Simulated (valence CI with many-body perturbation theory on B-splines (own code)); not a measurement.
**Level structure of Ds CIV**

Method: relativistic CI+MBPT: five valence electrons over a frozen Dirac-Fock core [He], a basis of 11 s, 11 p, 10 d, 8 f, 5 g, 2 h functions for each j, with the one-electron correlation potential Σ1, the two-electron term Σ2, the three-electron term Σ3, Breit, model QED; selected CI, second order for the rest, scaled by the run's own slope (own B-spline code, finite nucleus).

No measured spectrum was set against this ion. As an estimate, large intervals hold to a few tenths of a per cent, small ones and those within an open d or f shell to about a per cent. Among the levels kept, up to 5000 cm⁻¹ of a level comes from second order outside the variational space, and about a tenth of that is noise between levels of different J, which matters for small intervals.

Levels 1 to 45 of 109, with energies above the lowest level, (2s^2 2p1/2^2 2p3/2) J=3/2. "Leading %" is the weight of the configuration and term that name the level; weights of strongly mixed levels are sums over their largest components and can fall short. In the jj column 3d3/2^4 stands for four electrons in 3d with j = 3/2. Lifetimes count E1, E2, E3, M1 and M2 decay at the calculated energies, and are blank where another channel may lead or the interval is too uncertain; long ones can be off by a factor of two.

```tsv
No.	Configuration	Term	J	E (Ry)	Leading %	Leading jj	Lifetime	g
1	2s2 2p3	2P°	3/2	0.0	50	2s^2 2p1/2^2 2p3/2 (100 %)		1.254
2	2s2 2p3	4S°	3/2	738.9	56	2s^2 2p1/2 2p3/2^2 (100 %)	126 fs	1.395
3	2s2 2p3	2D°	5/2	739.8	100	2s^2 2p1/2 2p3/2^2 (100 %)	626 fs	1.107
4	2s2 2p3	2P°	1/2	748.0	100	2s^2 2p1/2 2p3/2^2 (100 %)	236 fs	0.531
5	2s 2p4	4P	5/2	784.7	67	2s 2p1/2^2 2p3/2^2 (100 %)	4.22 fs	1.379
6	2s 2p4	2S	1/2	799.2	66	2s 2p1/2^2 2p3/2^2 (100 %)	1.30 fs	1.882
7	2s 2p4	2P	3/2	799.4	55	2s 2p1/2^2 2p3/2^2 (100 %)	664 as	1.127
8	2s2 2p2 3s	4P	1/2	1357.8	45	2s^2 2p1/2^2 3s (100 %)	507 as	1.951
9	2s2 2p2 3p	2P°	1/2	1371.7	48	2s^2 2p1/2^2 3p1/2 (100 %)	33.6 fs	0.610
10	2s2 2p3	2P°	3/2	1491.8	50	2s^2 2p3/2^3 (99 %)	43.6 fs	1.248
11	2s 2p4	4P	3/2	1529.6	88	2s 2p1/2 2p3/2^3 (100 %)	1.33 fs	1.556
12	2s 2p4	2D	5/2	1532.2	67	2s 2p1/2 2p3/2^3 (100 %)	1.35 fs	1.228
13	2s 2p4	2D	3/2	1543.0	58	2s 2p1/2 2p3/2^3 (100 %)	564 as	0.932
14	2s 2p4	2P	1/2	1543.2	66	2s 2p1/2 2p3/2^3 (100 %)	559 as	1.291
15	2s2 2p2 3p	2P°	3/2	1590.5	37	2s^2 2p1/2^2 3p3/2 (100 %)	7.30 fs	1.298
16	2p5	2P°	3/2	1594.0	99	2p1/2^2 2p3/2^3 (99 %)	451 as	1.251
17	2s2 2p2 3d	2D	3/2	1600.9	44	2s^2 2p1/2^2 3d3/2 (100 %)	720 as	0.762
18	2s2 2p2 3d	2D	5/2	1645.7	38	2s^2 2p1/2^2 3d5/2 (100 %)	131 as	1.167
19	2s2 2p2 4s	4P	1/2	2059.8	45	2s^2 2p1/2^2 4s (100 %)	754 as	1.975
20	2s2 2p2 4p	2P°	1/2	2065.2	48	2s^2 2p1/2^2 4p1/2 (100 %)	1.24 fs	0.636
21	2s2 2p2 3s	4P	3/2	2100.6	88	2s^2 2p1/2 2p3/2 3s (100 %)	874 as	1.613
22	2s2 2p2 3s	2D	5/2	2101.4	66	2s^2 2p1/2 2p3/2 3s (100 %)	775 as	1.248
23	2s2 2p2 3s	2P	1/2	2101.9	67	2s^2 2p1/2 2p3/2 3s (100 %)	382 as	1.256
24	2s2 2p2 3s	2D	3/2	2102.5	64	2s^2 2p1/2 2p3/2 3s (100 %)	401 as	0.887
25	2s2 2p2 3p	4P°	1/2	2113.8	50	2s^2 2p1/2 2p3/2 3p1/2 (100 %)	40.4 fs	1.700
26	2s2 2p2 3p	4D°	3/2	2114.0	52	2s^2 2p1/2 2p3/2 3p1/2 (100 %)	38.7 fs	1.071
27	2s2 2p2 3p	2F°	5/2	2114.3	51	2s^2 2p1/2 2p3/2 3p1/2 (100 %)	37.8 fs	0.981
28	2s2 2p2 3p	2P°	3/2	2122.6	43	2s^2 2p1/2 2p3/2 3p1/2 (98 %)	18.2 fs	1.250
29	2s 2p3 3s	4P°	5/2	2141.6	50	2s 2p1/2^2 2p3/2 3s (100 %)	1.00 fs	1.520
30	2s 2p3 3s	2P°	3/2	2145.7	34	2s 2p1/2^2 2p3/2 3s (96 %)	428 as	1.349
31	2s 2p3 3s	2P°	1/2	2154.7	44	2s 2p1/2^2 2p3/2 3s (100 %)	302 as	0.803
32	2s2 2p2 4p	2P°	3/2	2155.6	34	2s^2 2p1/2^2 4p3/2 (94 %)	4.75 fs	1.320
33	2s 2p3 3p	2D	5/2	2156.3	28	2s 2p1/2^2 2p3/2 3p1/2 (100 %)	293 as	1.253
34	2s 2p3 3s	2P°	3/2	2156.6	40	2s 2p1/2^2 2p3/2 3s (96 %)	517 as	1.326
35	2s 2p3 3p	4P	3/2	2156.9	30	2s 2p1/2^2 2p3/2 3p1/2 (100 %)	701 as	1.575
36	2s2 2p2 4d	2D	3/2	2159.3	44	2s^2 2p1/2^2 4d3/2 (99 %)	822 as	0.780
37	2s 2p3 3p	2P	1/2	2168.3	37	2s 2p1/2^2 2p3/2 3p1/2 (100 %)	227 as	1.247
38	2s 2p3 3p	2D	3/2	2168.4	36	2s 2p1/2^2 2p3/2 3p1/2 (99 %)	347 as	0.927
39	2s2 2p2 4d	2D	5/2	2178.5	38	2s^2 2p1/2^2 4d5/2 (100 %)	300 as	1.182
40	2s2 2p2 4f	2F°	5/2	2180.0	43	2s^2 2p1/2^2 4f5/2 (100 %)	571 as	0.838
41	2s2 2p2 4f	2F°	7/2	2188.6	39	2s^2 2p1/2^2 4f7/2 (100 %)	596 as	1.125
42	2s 2p4	4P	1/2	2290.0	43	2s 2p3/2^4 (100 %)	655 as	1.856
43	2s2 2p2 3p	4D°	5/2	2332.1	50	2s^2 2p1/2 2p3/2 3p3/2 (100 %)	7.00 fs	1.379
44	2s2 2p2 3p	2P°	1/2	2332.4	38	2s^2 2p1/2 2p3/2 3p3/2 (100 %)	6.92 fs	1.532
45	2s2 2p2 3p	2F°	7/2	2332.5	66	2s^2 2p1/2 2p3/2 3p3/2 (100 %)	6.83 fs	1.169
```

The ionisation energy to 2s2 2p2 3P_0 of the next ion comes out as 39060 eV (NIST: 39100 ± 500 eV (theoretical)). All 109 levels together are meant to be complete up to 2641.0 Ry.

The run behind this took 87 s on one thread of Arm Neoverse V1. The host was shared with other jobs, which can slow a run.
